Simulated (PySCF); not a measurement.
Species: C₅H₁₀FNSi₂.
SMILES with atom numbers: `[H]/[N:1]=[CH:2]\[C@@H:3]1[SiH2:4][CH:5]=[CH:6][SiH2:7][C@@H:8]1[F:9]` (hydrogens: H10 on N1; H11 on C2; H12 on C3; H13, H14 on Si4; H15 on C5; H16 on C6; H17, H18 on Si7; H19 on C8)

Cartesian coordinates in Å at the GFN2-xTB level; atoms count from 1:
```
atom  x, y, z in Å
N1    -3.304    0.116   -0.774
C2    -2.319    0.467   -0.078
C3    -0.874    0.221   -0.331
Si4   -0.403   -1.434    0.527
C5     1.466   -1.619    0.373
C6     2.324   -0.649    0.054
Si7    1.853    1.134   -0.323
C8     0.016    1.338    0.196
F9    -0.030    1.326    1.593
H10   -3.061   -0.380   -1.632
H11   -2.548    0.990    0.847
H12   -0.703    0.119   -1.408
H13   -1.074   -2.521   -0.198
H14   -0.808   -1.408    1.933
H15    1.856   -2.609    0.588
H16    3.383   -0.883    0.008
H17    1.945    1.414   -1.762
H18    2.656    2.069    0.467
H19   -0.386    2.319   -0.088
```

Computed at PBE0/pcSseg-1 (PySCF, non-relativistic), with Q(14N) = 0.02044 b: N1, 14N (I = 1): χzz = -4.844 MHz, η = 0.337.

Find the zero-field quadrupole resonance frequencies of 14N at N1.

From ν± = (3/4)|χ|(1 ± η/3) and ν0 = |χ|η/2: ν+ 4.041 MHz, ν− 3.224 MHz, ν0 0.817 MHz (imine nitrogen).

In a crystal, neighbours and librations shift these lines. Isolated species at its GFN2-xTB geometry (one conformer only). GFN2-xTB bond lengths can be off by several hundredths of an ångström, more for odd bonds, and the gradients follow them. The basis is small and wasn't made for field gradients, so the couplings can be 20 % off.

The run behind these numbers computed NMR shieldings as well. Time: 60 s of wall time (with the writing of density and orbital grids); peak memory 0.95 GiB. Hardware: an Arm Neoverse V1 with one thread, on a shared host.
